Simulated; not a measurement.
Starting geometry of a relaxation: C2H8Ge2 (intended: SMILES [CH2]1[GeH2][CH2][GeH2]1), H10 moved onto Ge4.

```xyz
12

C      0.2781    -0.1671     0.9574
Ge     1.5157    -0.1306    -0.5418
C     -0.1173     0.0926    -1.5735
Ge    -1.3549     0.0562    -0.0742
H      0.4455     0.6885     1.6433
H      0.2991    -1.1464     1.4779
H      2.3974     1.1438    -0.5488
H      2.1860    -1.5061    -0.7876
H     -0.1383     1.0719    -2.0940
H     -1.2496    -0.3162     1.4370
H     -2.0252     1.4316     0.1716
H     -2.2365    -1.2183    -0.0673
```
Charge 0, spin multiplicity 1.

Calculation: PBE0/def2-TZVP, restricted.

After 39 energy evaluations the energy has fallen by 5.15 eV and it rearranges, SMILES [CH3][GeH2][CH]=[GeH2]. Against the start: No longer counted as bonds: C1–Ge4 (1.94 → 3.71 Å), Ge4–H10 (1.56 → 3.60 Å). Newly counted as bonds: C1–H10 (1.61 → 1.09 Å). The end point (Cs): minimum.

Final geometry:
```xyz
12

C      0.7154    -0.6246     1.4917
Ge     1.2161    -0.1186    -0.3282
C     -0.3070     0.4974    -1.3352
Ge    -1.9765     0.6139    -0.7469
H      0.2914     0.2269     2.0262
H      1.5971    -0.9676     2.0349
H      2.2883     0.9941    -0.2775
H      1.8550    -1.3311    -1.0437
H     -0.1410     0.8057    -2.3641
H     -0.0177    -1.4326     1.4797
H     -3.1366     1.1142    -1.6093
H     -2.3845     0.2223     0.6724
```

Another start of this set ends 1.18 eV lower at this level (the intended four-membered ring, D2h: bonds 4 C–Ge, 4 C–H, 4 Ge–H; the Ge···Ge contact across the ring also falls within the distance limit, but is not a covalent bond). Bonds are judged by distance (1.2 times the sum of covalent radii, 1.32 for bridging hydrogen, 1.5 where pieces are held stiffly; atoms across a flat four-ring of two O, N, S or halogen bridges, and doubly bridged s-block atoms, are not joined).
